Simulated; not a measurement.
Results of a calculation; reference values are marked as such.
Fe9+, 17 electrons, occupied as [Ne] 3s2 3p5. Level of theory: non-relativistic Kohn-Sham, exchange-only r2SCAN, spin-polarised, spherical densities, point nucleus; open shells are filled with parallel spins first; meta-GGA in the generalised Kohn-Sham scheme (a radial shooting solver on a logarithmic mesh with Libxc functionals).

X-ray form factor f0, the Fourier transform of the density (f0(0) = 17):

sin(theta)/lambda (1/angstrom),f0 (electrons)
0.05,16.907
0.1,16.634
0.15,16.196
0.2,15.618
0.25,14.930
0.3,14.166
0.4,12.542
0.5,10.979
0.6,9.627
0.8,7.708
1,6.579
1.25,5.614
1.5,4.748
2,3.206

Cost: the calculation behind this took 0.11 s of wall time on one thread (processor not recorded).
